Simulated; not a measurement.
Isoelectronic series with 31 electrons, each ion in its NIST ground configuration. Calculated with a radial shooting solver on a logarithmic mesh with Libxc functionals: Dirac Kohn-Sham, PBEsol, spin-unpolarised, spherical densities, finite nucleus; open shells fill j = l - 1/2 first; Fermi nuclear charge, rms radius of each element as measured or else 0.836 A^(1/3) + 0.57 fm. Total energies (hartree) and mean radii <r> (bohr):

| ion | configuration | E (hartree) | 4p1/2 | 4s1/2 | 3d5/2 |
|---|---|---|---|---|---|
| Ga | [Ar] 3d10 4s2 4p1 | -1942.53210 | 3.354 | 2.342 | 0.8136 |
| Se3+ | [Ar] 3d10 4s2 4p1 | -2426.16316 | 1.861 | 1.639 | 0.6283 |
| Rb6+ | [Ar] 3d10 4s2 4p1 | -2969.47290 | 1.408 | 1.302 | 0.5209 |
| Zr9+ | [Ar] 3d10 4s2 4p1 | -3572.83877 | 1.152 | 1.092 | 0.4478 |
| Tc12+ | [Ar] 3d10 4s2 4p1 | -4236.91361 | 0.9808 | 0.9443 | 0.3939 |
| Pd15+ | [Ar] 3d10 4s2 4p1 | -4962.51592 | 0.8563 | 0.8332 | 0.3521 |
| In18+ | [Ar] 3d10 4s2 4p1 | -5750.59918 | 0.7607 | 0.7461 | 0.3187 |
| Te21+ | [Ar] 3d10 4s2 4p1 | -6602.24104 | 0.6845 | 0.6756 | 0.2912 |
| Cs24+ | [Ar] 3d10 4s2 4p1 | -7518.6657 | 0.6221 | 0.6171 | 0.2682 |
| Ce27+ | [Ar] 3d10 4s2 4p1 | -8501.2270 | 0.5699 | 0.5677 | 0.2486 |
| Pm30+ | [Ar] 3d10 4s2 4p1 | -9551.4376 | 0.5255 | 0.5254 | 0.2317 |
| Gd33+ | [Ar] 3d10 4s2 4p1 | -10670.9517 | 0.4872 | 0.4886 | 0.2170 |
| Ho36+ | [Ar] 3d10 4s2 4p1 | -11861.7131 | 0.4538 | 0.4563 | 0.2041 |
| Yb39+ | [Ar] 3d10 4s2 4p1 | -13125.7467 | 0.4243 | 0.4276 | 0.1926 |
| Ta42+ | [Ar] 3d10 4s2 4p1 | -14465.4457 | 0.3980 | 0.4020 | 0.1823 |
| Os45+ | [Ar] 3d10 4s2 4p1 | -15883.3695 | 0.3745 | 0.3790 | 0.1731 |
| Au48+ | [Ar] 3d10 4s2 4p1 | -17382.4964 | 0.3532 | 0.3581 | 0.1648 |
| Pb51+ | [Ar] 3d10 4s2 4p1 | -18966.0215 | 0.3339 | 0.3390 | 0.1572 |
| At54+ | [Ar] 3d10 4s2 4p1 | -20637.7401 | 0.3162 | 0.3216 | 0.1502 |
| Ra57+ | [Ar] 3d10 4s2 4p1 | -22401.3775 | 0.2999 | 0.3055 | 0.1439 |
| Pa60+ | [Ar] 3d10 4s2 4p1 | -24262.6817 | 0.2849 | 0.2905 | 0.1380 |
| Pu63+ | [Ar] 3d10 4s2 4p1 | -26225.5116 | 0.2709 | 0.2767 | 0.1326 |
| Bk66+ | [Ar] 3d10 4s2 4p1 | -28298.5722 | 0.2579 | 0.2637 | 0.1276 |
| Fm69+ | [Ar] 3d10 4s2 4p1 | -30486.7060 | 0.2456 | 0.2516 | 0.1230 |

Run times: 24 timed runs behind this took 0.06 to 0.09 s of wall time each (median 0.06 s), on one thread (processor not recorded).
